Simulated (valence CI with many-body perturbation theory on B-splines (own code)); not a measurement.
## Pa²⁸⁺: electric-dipole lines

Level of theory: configuration interaction combined with many-body perturbation theory (CI+MBPT): three valence electrons over a frozen Dirac-Fock core [Kr] 4d10 4f14, a basis of 11 s, 11 p, 10 d, 8 f, 5 g, 2 h functions for each j, with the one-electron correlation potential Σ1, the two-electron term Σ2, the three-electron term Σ3, Breit, model QED; selected CI, second order for the rest, scaled by the run's own slope (own B-spline code, finite nucleus).

No measured spectrum was set against this ion. As an estimate, large intervals hold to a few tenths of a per cent, small ones and those within an open d or f shell to about a per cent. The list stops below the first excitations out of the core.

Lines 1 to 9 of 9 in falling wavelength, among levels below 1220600 cm⁻¹, chosen from the strongest by gf and those to the six lowest levels. Wavelengths and rates use the calculated energies. Electric multipoles are in the length gauge, E1 and E2 with the static RPA response of the core. Weak lines are less certain than strong ones. Lines between different terms over intervals too small for the method are left out, as are lines whose strength nearly cancels. The highest levels of a list are the least certain.

Levels are named by their leading jj configuration (3d3/2^4 stands for four electrons in 3d with j = 3/2), which in mixed levels can hold well under half, so a name can repeat and another be missing. Letters in brackets count levels of one name in rising energy.

| λ vac (nm) | Upper | Lower | A (s⁻¹) | log gf | Branch % |
| --- | --- | --- | --- | --- | --- |
| 1248 | (5s^2 5p3/2) J=3/2 | (5s 5p1/2^2) J=1/2 | 3.56e+02 | -4.48 | 0.0 |
| 21.82 | (5s 5p1/2 5p3/2) J=3/2 [a] | (5s^2 5p3/2) J=3/2 | 1.77e+09 | -1.30 | 41.2 |
| 20.03 | (5s 5p1/2 5p3/2) J=5/2 | (5s^2 5p3/2) J=3/2 | 1.02e+10 | -0.43 | 100.0 |
| 19.17 | (5s 5p1/2^2) J=1/2 | (5s^2 5p1/2) J=1/2 | 2.23e+10 | -0.61 | 100.0 |
| 18.08 | (5s 5p1/2 5p3/2) J=3/2 [b] | (5s^2 5p3/2) J=3/2 | 1.41e+10 | -0.56 | 5.0 |
| 17.84 | (5s 5p1/2 5p3/2) J=1/2 | (5s^2 5p3/2) J=3/2 | 1.82e+10 | -0.76 | 3.8 |
| 10.12 | (5s 5p1/2 5p3/2) J=3/2 [a] | (5s^2 5p1/2) J=1/2 | 2.52e+09 | -1.81 | 58.7 |
| 9.236 | (5s 5p1/2 5p3/2) J=3/2 [b] | (5s^2 5p1/2) J=1/2 | 2.68e+11 | 0.14 | 95.0 |
| 9.172 | (5s 5p1/2 5p3/2) J=1/2 | (5s^2 5p1/2) J=1/2 | 4.62e+11 | 0.07 | 96.2 |

Question: How does gf follow from A for the line at 17.84 nm?

Answer: gf = 1.4992 × (2J+1)_upper × A / σ², with σ = 560466 cm⁻¹ and 2J+1 = 2: gf = 0.174.

A run of the calculation behind this needed 96 s on one thread of Arm Neoverse V2. The host was shared, so the time is rough.
